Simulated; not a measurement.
Nudged elastic band run: ClH₆NSn

The input (input.yaml):

```yaml
crystal:
  periodic: [false, false, false]
  atoms:
    - { symbol: Sn, position_ang: [0.334048, 0.023669, -0.078963] }
    - { symbol: Cl, position_ang: [0.598459, -0.137913, 2.280395] }
    - { symbol: H, position_ang: [1.957425, 0.0426, -0.628387] }
    - { symbol: H, position_ang: [-0.405809, 1.503988, -0.450226] }
    - { symbol: H, position_ang: [-0.435013, -1.379569, -0.639593] }
    - { symbol: "N", position_ang: [-2.646412, -0.000821, 1.110059] }
    - { symbol: H, position_ang: [-3.311703, -0.693514, 0.81088] }
    - { symbol: H, position_ang: [-3.13117, 0.879036, 1.161648] }
    - { symbol: H, position_ang: [-2.359127, -0.237477, 2.044788] }
basis:
  gaussian: { orbitals: def2-SVP }
hamiltonian:
  xc: hf
neb:
  order_check: false
  images: 7
  f_tol: 0.03
  max_iterations: 60
  final_atoms:
    - { symbol: Sn, position_ang: [-0.44861047, 0.02415546, -0.54072122] }
    - { symbol: Cl, position_ang: [-0.55155126, 0.56305076, 3.67956792] }
    - { symbol: H, position_ang: [0.82992078, -0.99331862, -0.06198269] }
    - { symbol: H, position_ang: [-0.04164947, 1.6764816, -0.4800406] }
    - { symbol: H, position_ang: [-1.00417623, -0.40333787, -2.10416039] }
    - { symbol: "N", position_ang: [-1.94541178, -0.24316538, 0.85451663] }
    - { symbol: H, position_ang: [-2.28233371, -1.1891681, 0.93071632] }
    - { symbol: H, position_ang: [-2.75044234, 0.34651922, 0.72079613] }
    - { symbol: H, position_ang: [-1.20504753, 0.21878193, 2.6119089] }
  initial_path:
    images:
      - { positions_ang: [[0.334048, 0.023669, -0.078963], [0.598459, -0.137913, 2.280395], [1.957425, 0.0426, -0.628387], [-0.405809, 1.503988, -0.450226], [-0.435013, -1.379569, -0.639593], [-2.646412, -0.000821, 1.110059], [-3.311703, -0.693514, 0.81088], [-3.13117, 0.879036, 1.161648], [-2.359127, -0.237477, 2.044788]] }
      - { positions_ang: [[0.25169391, 0.01944714, -0.05725639], [0.44483892, -0.11248723, 2.40215908], [1.8804976, 0.0347513, -0.61110081], [-0.50602933, 1.48742275, -0.47652011], [-0.52984059, -1.38505608, -0.62961776], [-2.55444887, -0.00027064, 1.01944544], [-3.23290967, -0.66914787, 0.66979786], [-2.99059207, 0.80838331, 1.26506721], [-2.16251191, -0.18304368, 2.02862648]] }
      - { positions_ang: [[0.16933982, 0.01522528, -0.03554978], [0.29121884, -0.08706146, 2.52392315], [1.8035702, 0.02690261, -0.59381462], [-0.60624965, 1.4708575, -0.50281423], [-0.62466818, -1.39054316, -0.61964251], [-2.46248573, 0.00027971, 0.92883188], [-3.15411634, -0.64478173, 0.52871573], [-2.85001413, 0.73773063, 1.36848642], [-1.96589682, -0.12861037, 2.01246496]] }
      - { positions_ang: [[0.08698573, 0.01100341, -0.01384317], [0.13759876, -0.06163569, 2.64568723], [1.7266428, 0.01905391, -0.57652844], [-0.70646998, 1.45429225, -0.52910834], [-0.71949577, -1.39603024, -0.60966727], [-2.3705226, 0.00083007, 0.83821832], [-3.075323, -0.6204156, 0.38763359], [-2.7094362, 0.66707794, 1.47190564], [-1.76928174, -0.07417705, 1.99630344]] }
      - { positions_ang: [[0.00463164, 0.00678155, 0.00786344], [-0.01602132, -0.03620992, 2.76745131], [1.6497154, 0.01120521, -0.55924225], [-0.80669031, 1.437727, -0.55540246], [-0.81432336, -1.40151733, -0.59969202], [-2.27855947, 0.00138043, 0.74760475], [-2.99652967, -0.59604947, 0.24655146], [-2.56885827, 0.59642526, 1.57532485], [-1.57266665, -0.01974373, 1.98014192]] }
      - { positions_ang: [[-0.10867889, 0.01112503, -0.12928272], [-0.1499038, 0.11360525, 2.99548046], [1.44476674, -0.23992575, -0.43492736], [-0.6154301, 1.49741565, -0.53656199], [-0.86178658, -1.15197246, -0.97580911], [-2.19527254, -0.05975603, 0.77433272], [-2.81798068, -0.74432912, 0.41759267], [-2.61425428, 0.53394875, 1.36169267], [-1.48076187, 0.03988768, 2.13808367]] }
      - { positions_ang: [[-0.22198941, 0.01546851, -0.26642889], [-0.28378629, 0.26342042, 3.22350961], [1.23981809, -0.4910567, -0.31061247], [-0.42416989, 1.5571043, -0.51772153], [-0.90924979, -0.9024276, -1.35192621], [-2.11198562, -0.12089248, 0.80106069], [-2.63943169, -0.89260878, 0.58863389], [-2.6596503, 0.47147224, 1.14806049], [-1.38885709, 0.0995191, 2.29602541]] }
      - { positions_ang: [[-0.33529994, 0.01981198, -0.40357505], [-0.41766877, 0.41323559, 3.45153877], [1.03486944, -0.74218766, -0.18629758], [-0.23290968, 1.61679295, -0.49888106], [-0.95671301, -0.65288274, -1.7280433], [-2.0286987, -0.18202893, 0.82778866], [-2.4608827, -1.04088844, 0.75967511], [-2.70504632, 0.40899573, 0.93442831], [-1.29695231, 0.15915051, 2.45396715]] }
      - { positions_ang: [[-0.44861047, 0.02415546, -0.54072122], [-0.55155126, 0.56305076, 3.67956792], [0.82992078, -0.99331862, -0.06198269], [-0.04164947, 1.6764816, -0.4800406], [-1.00417623, -0.40333787, -2.10416039], [-1.94541178, -0.24316538, 0.85451663], [-2.28233371, -1.1891681, 0.93071632], [-2.75044234, 0.34651922, 0.72079613], [-1.20504753, 0.21878193, 2.6119089]] }
```

Command:

```bash
$ dft run input.yaml --threads 1 --pin off --max-ram 2048MiB --backend cpu --events-out ev --progress --plain --runs-dir out
```

Output, in part (warnings, iteration lines, the closing report on the highest movable image, with atoms numbered from 0):

```
NEB end point (image 0): max|allowed force component| = 2.650e-2 eV/Å (the criterion of neb.relax_end_points is 1.000e-2)
NEB end point (image 8): max|allowed force component| = 2.074e-2 eV/Å (the criterion of neb.relax_end_points is 1.000e-2)
NEB iter   1: max|band force component| = 7.830e0 eV/Å  barrier→ = 4.9811 eV  barrier← = 3.8102 eV  Δτ_max = 0.2000 Å  (318 SCF iters)
NEB iter   2: max|band force component| = 3.233e0 eV/Å  barrier→ = 2.6147 eV  barrier← = 1.4439 eV  Δτ_max = 0.2000 Å  (221 SCF iters)
NEB iter   3: max|band force component| = 3.603e0 eV/Å  barrier→ = 2.0232 eV  barrier← = 0.8523 eV  Δτ_max = 0.1008 Å  (219 SCF iters)
NEB iter   4: max|band force component| = 1.485e0 eV/Å  barrier→ = 1.7819 eV  barrier← = 0.6110 eV  Δτ_max = 0.2000 Å  (216 SCF iters)
NEB iter   5: max|band force component| = 1.936e0 eV/Å  barrier→ = 1.4792 eV  barrier← = 0.3084 eV  Δτ_max = 0.1025 Å  (223 SCF iters)
NEB iter   6: max|band force component| = 1.206e0 eV/Å  barrier→ = 1.3629 eV  barrier← = 0.1921 eV  Δτ_max = 0.2000 Å  (225 SCF iters)
NEB iter   7: max|band force component| = 7.262e-1 eV/Å  barrier→ = 1.3534 eV  barrier← = 0.1825 eV  Δτ_max = 0.2000 Å  (227 SCF iters)
NEB iter   8: max|band force component| = 4.861e-1 eV/Å  barrier→ = 1.3436 eV  barrier← = 0.1728 eV  CI = image 4  Δτ_max = 0.2000 Å  (225 SCF iters)
NEB iter   9: max|band force component| = 3.076e-1 eV/Å  barrier→ = 1.3235 eV  barrier← = 0.1527 eV  CI = image 4  Δτ_max = 0.2000 Å  (226 SCF iters)
NEB iter  10: max|band force component| = 4.372e-1 eV/Å  barrier→ = 1.3207 eV  barrier← = 0.1498 eV  CI = image 4  Δτ_max = 0.1006 Å  (221 SCF iters)
NEB iter  11: max|band force component| = 4.477e-1 eV/Å  barrier→ = 1.2984 eV  barrier← = 0.1276 eV  CI = image 4  Δτ_max = 0.0501 Å  (232 SCF iters)
NEB iter  12: max|band force component| = 4.134e-1 eV/Å  barrier→ = 1.3196 eV  barrier← = 0.1487 eV  CI = image 6  Δτ_max = 0.0500 Å  (232 SCF iters)
NEB iter  13: max|band force component| = 5.491e-1 eV/Å  barrier→ = 1.3125 eV  barrier← = 0.1417 eV  CI = image 6  Δτ_max = 0.0501 Å  (232 SCF iters)
NEB iter  14: max|band force component| = 5.818e-1 eV/Å  barrier→ = 1.3104 eV  barrier← = 0.1395 eV  CI = image 6  Δτ_max = 0.1001 Å  (231 SCF iters)
NEB iter  15: max|band force component| = 6.198e-1 eV/Å  barrier→ = 1.3228 eV  barrier← = 0.1519 eV  CI = image 6  Δτ_max = 0.1005 Å  (226 SCF iters)
NEB iter  16: max|band force component| = 4.933e-1 eV/Å  barrier→ = 1.3583 eV  barrier← = 0.1874 eV  CI = image 6  Δτ_max = 0.0995 Å  (227 SCF iters)
NEB iter  17: max|band force component| = 5.085e-1 eV/Å  barrier→ = 1.3729 eV  barrier← = 0.2020 eV  CI = image 6  Δτ_max = 0.0997 Å  (231 SCF iters)
NEB iter  18: max|band force component| = 4.891e-1 eV/Å  barrier→ = 1.3729 eV  barrier← = 0.2020 eV  CI = image 6  Δτ_max = 0.0996 Å  (212 SCF iters)
NEB iter  19: max|band force component| = 3.743e-1 eV/Å  barrier→ = 1.3708 eV  barrier← = 0.1999 eV  CI = image 6  Δτ_max = 0.0995 Å  (214 SCF iters)
NEB iter  20: max|band force component| = 2.242e-1 eV/Å  barrier→ = 1.3683 eV  barrier← = 0.1974 eV  CI = image 6  Δτ_max = 0.0992 Å  (223 SCF iters)
NEB iter  21: max|band force component| = 2.876e-1 eV/Å  barrier→ = 1.3670 eV  barrier← = 0.1962 eV  CI = image 6  Δτ_max = 0.0503 Å  (209 SCF iters)
NEB iter  22: max|band force component| = 1.678e-1 eV/Å  barrier→ = 1.3655 eV  barrier← = 0.1946 eV  CI = image 6  Δτ_max = 0.0503 Å  (228 SCF iters)
NEB iter  23: max|band force component| = 1.856e-1 eV/Å  barrier→ = 1.3647 eV  barrier← = 0.1938 eV  CI = image 6  Δτ_max = 0.0251 Å  (206 SCF iters)
NEB iter  24: max|band force component| = 1.094e-1 eV/Å  barrier→ = 1.3643 eV  barrier← = 0.1934 eV  CI = image 6  Δτ_max = 0.0250 Å  (216 SCF iters)
NEB iter  25: max|band force component| = 7.294e-2 eV/Å  barrier→ = 1.3641 eV  barrier← = 0.1932 eV  CI = image 6  Δτ_max = 0.0250 Å  (190 SCF iters)
NEB iter  26: max|band force component| = 6.766e-2 eV/Å  barrier→ = 1.3640 eV  barrier← = 0.1931 eV  CI = image 6  Δτ_max = 0.0250 Å  (183 SCF iters)
NEB iter  27: max|band force component| = 5.238e-2 eV/Å  barrier→ = 1.3639 eV  barrier← = 0.1931 eV  CI = image 6  Δτ_max = 0.0250 Å  (188 SCF iters)
NEB iter  28: max|band force component| = 7.515e-2 eV/Å  barrier→ = 1.3639 eV  barrier← = 0.1930 eV  CI = image 6  Δτ_max = 0.0125 Å  (196 SCF iters)
NEB iter  29: max|band force component| = 4.359e-2 eV/Å  barrier→ = 1.3639 eV  barrier← = 0.1930 eV  CI = image 6  Δτ_max = 0.0125 Å  (169 SCF iters)
NEB iter  30: max|band force component| = 4.285e-2 eV/Å  barrier→ = 1.3639 eV  barrier← = 0.1930 eV  CI = image 6  Δτ_max = 0.0063 Å  (169 SCF iters)
NEB iter  31: max|band force component| = 2.812e-2 eV/Å  barrier→ = 1.3639 eV  barrier← = 0.1930 eV  CI = image 6  Δτ_max = 0.0000 Å  (417 SCF iters)
Total energy: -19879.91554634 eV, -730.5734212372 hartree
Atom 0 at    -0.411818     0.032115    -0.419250 Å, force    -0.000099     0.000062    -0.000024 eV/Å
Atom 1 at    -0.383021     0.657294     3.181499 Å, force    -0.000033     0.000090     0.000065 eV/Å
Atom 2 at     0.835771    -1.002876     0.066411 Å, force     0.000004    -0.000048    -0.000156 eV/Å
Atom 3 at    -0.060664     1.687326    -0.395029 Å, force     0.000095    -0.000067    -0.000066 eV/Å
Atom 4 at    -1.078222    -0.447165    -1.918938 Å, force     0.000189     0.000089    -0.000013 eV/Å
Atom 5 at    -1.948201    -0.235130     1.006356 Å, force    -0.000861    -0.000662     0.000013 eV/Å
Atom 6 at    -2.259739    -1.187532     1.117197 Å, force     0.000433    -0.000082     0.000028 eV/Å
Atom 7 at    -2.766179     0.334903     0.856737 Å, force     0.000325     0.000437     0.000178 eV/Å
Atom 8 at    -1.327229     0.161065     2.115617 Å, force    -0.000052     0.000181    -0.000025 eV/Å
Dipole moment:    -0.536444    -0.386454    -1.216502 e Å
```

It converged. A vibrational analysis at the climbing image gives one clearly imaginary mode, 1136i cm⁻¹: a first-order saddle point. The orbitals stay closed-shell, which can raise the energy where a bond breaks towards radicals; this wasn't checked here.

Final band (atoms are numbered from 1 in the order of the input):

```
image  path coordinate (Å)  energy (kJ/mol)  Sn1–Cl2 (Å)  N6–H9 (Å)  Sn1–N6 (Å)
    0                 0.00              0.0         2.38       1.01        3.21
    1                 0.86              0.2         2.38       1.01        3.17
    2                 1.72             11.2         2.39       1.01        3.07
    3                 2.57             41.3         2.42       1.00        2.79
    4                 3.43             60.8         2.52       1.01        2.46
    5                 4.29             94.1         3.02       1.04        2.22
    6                 5.14            131.6         3.65       1.33        2.11
    7                 5.59            115.7         3.88       1.78        2.07
    8                 6.04            113.0         4.26       1.96        2.06
```

Time of the run: 6.1 min on 1 thread of Arm Neoverse V2, with other jobs on the host, peak memory 0.18 GiB.
